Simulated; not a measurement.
Reactions of CH₇GeNSi, SMILES `[SiH3][CH]1[NH][GeH2]1`.

Calculated with an electronic-structure code (gas phase, PBE0-D4/def2-TZVP geometries, no zero-point term in ΔE). CCSD(T)/CBS adds triple-zeta CCSD(T) − MP2 to the extrapolated MP2 energy (def2 sets, frozen cores). This one scheme is used for every species. DFT in def2-TZVPP. For Ge outer-core shells are correlated without core-valence functions, which leaves a few kJ/mol of doubt a bond. Scalar relativity is left out up to krypton. Each species was taken in one conformer, which may not be the lowest.

| reaction | CCSD(T)/CBS(def2) (kJ/mol) |
| --- | --- |
| `[SiH3][CH]1[NH][GeH2]1` → `[GeH3][SiH]1CN1` | -54 |
| `[SiH3][CH]1[NH][GeH2]1` + `CNCS` → `CNCS[SiH3]` + `[CH2]1[NH][GeH2]1` | -60 |
| `[SiH3][CH]1[NH][GeH2]1` → `[SiH3]/N=[CH]\[GeH3]` | ? |
| `[SiH3][CH]1[NH][GeH2]1` → `N=[C]([SiH3])[GeH3]` | -23 |
| `[SiH3][CH]1[NH][GeH2]1` + `C[CH2][Al]([OH])[F]` → `C[CH2][Al]([F])[SiH3]` + `O[CH]1[NH][GeH2]1` | ? |
| `[SiH3][CH]1[NH][GeH2]1` + H₂ → `[CH2]1[NH][GeH2]1` + SiH₄ | -14 |
| `[SiH3][CH]1[NH][GeH2]1` → `[CH2]1[SiH2][NH][GeH2]1` | -236 |
| `[SiH3][CH]1[NH][GeH2]1` + `OCS[SiH3]` → `[SiH3]OCS[SiH3]` + `[CH2]1[NH][GeH2]1` | ? |
| `[SiH3][CH]1[NH][GeH2]1` + `O[SiH](S)Cl` → `[SiH3]O[SiH](S)Cl` + `[CH2]1[NH][GeH2]1` | -96 |

Task: Fill in the missing values. (Estimate.)

Result: The calculation gave: `[SiH3][CH]1[NH][GeH2]1` → `[SiH3]/N=[CH]\[GeH3]`: -58.1 kJ/mol; `[SiH3][CH]1[NH][GeH2]1` + `C[CH2][Al]([OH])[F]` → `C[CH2][Al]([F])[SiH3]` + `O[CH]1[NH][GeH2]1`: +240.4 kJ/mol; `[SiH3][CH]1[NH][GeH2]1` + `OCS[SiH3]` → `[SiH3]OCS[SiH3]` + `[CH2]1[NH][GeH2]1`: -75.9 kJ/mol.

Largest T1 diagnostic: 0.014, for `O[CH]1[NH][GeH2]1`.

Wall-clock times of runs on species here (2 to 14 atoms): PBE0-D4/def2-TZVPP single point (17 runs), 0.05 to 5.5 s each; PBE0-D4/def2-TZVP relaxation (17 runs), 0.15 s to 4.2 min each; PBE0-D4/def2-TZVP vibrational analysis (10 runs), 0.15 s to 3 min each; CCSD(T)/def2-TZVPP single point (17 runs), 0.1 s to 7.1 min each. They ran on 2 to 4 threads of various AMD EPYC, Arm Neoverse and Intel Xeon processors (where recorded). Some hosts were shared with other jobs. The program was a development build.
